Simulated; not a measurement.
Reactions of `[OH][W](=[S])(=[S])[Cl]`.

Calculated with an electronic-structure code (gas phase, PBE0-D4/def2-TZVP geometries, no zero-point term in ΔE). CCSD(T)/CBS is the MP2 limit (def2-TZVPP, def2-QZVPP) plus CCSD(T) − MP2 in def2-TZVPP, frozen cores. This one scheme is used for every species. def2 core potentials past Kr. For W outer-core shells are correlated without core-valence functions, which leaves a few kJ/mol of doubt a bond. One conformer a species, not always the lowest.

Task: Order these by ΔE at CCSD(T)/CBS, lowest first. (Estimate.)
A. `[OH][W](=[S])(=[S])[Cl]` + NH₃ → `[NH2][W]([OH])(=[S])=[S]` + HCl
B. `[OH][W](=[S])(=[S])[Cl]` + H–F → `[F][W](=[S])(=[S])[Cl]` + H₂O
C. `[OH][W](=[S])(=[S])[Cl]` + HCl → `[S]=[W](=[S])([Cl])[Cl]` + H₂O
D. `[OH][W](=[S])(=[S])[Cl]` + CH₄ → `[CH3][W]([OH])(=[S])=[S]` + HCl
E. `[OH][W](=[S])(=[S])[Cl]` + `CNC` → `C[N](C)[W]([OH])(=[S])=[S]` + HCl
F. `[OH][W](=[S])(=[S])[Cl]` + NH₃ → `[NH2][W](=[S])(=[S])[Cl]` + H₂O
G. `[OH][W](=[S])(=[S])[Cl]` + H₂O → `[OH][W]([OH])(=[S])=[S]` + HCl
H. `[OH][W](=[S])(=[S])[Cl]` + CH₄ → `[CH3][W](=[S])(=[S])[Cl]` + H₂O

Result: C (-28.9 kJ/mol), B (-10.8 kJ/mol), F (+7.6 kJ/mol), E (+23.6 kJ/mol), G (+33.7 kJ/mol), A (+48.0 kJ/mol), H (+101.9 kJ/mol), D (+131.4 kJ/mol).

Largest T1 diagnostic: 0.023, for `[OH][W]([OH])(=[S])=[S]`.

Wall times of runs on species here (2 to 14 atoms): CCSD(T)/def2-QZVPP single point (5 runs), 0.75 to 10 s each on 2 threads; CCSD(T)/def2-TZVPP single point (15 runs), 0.25 s to 4.9 min each on 2 to 4 threads, plus one NVIDIA H100 GPU for one of the runs. They ran on various AMD EPYC, Arm Neoverse and Intel Xeon processors (where recorded). Some hosts and some GPUs were shared, and the program was a development build.
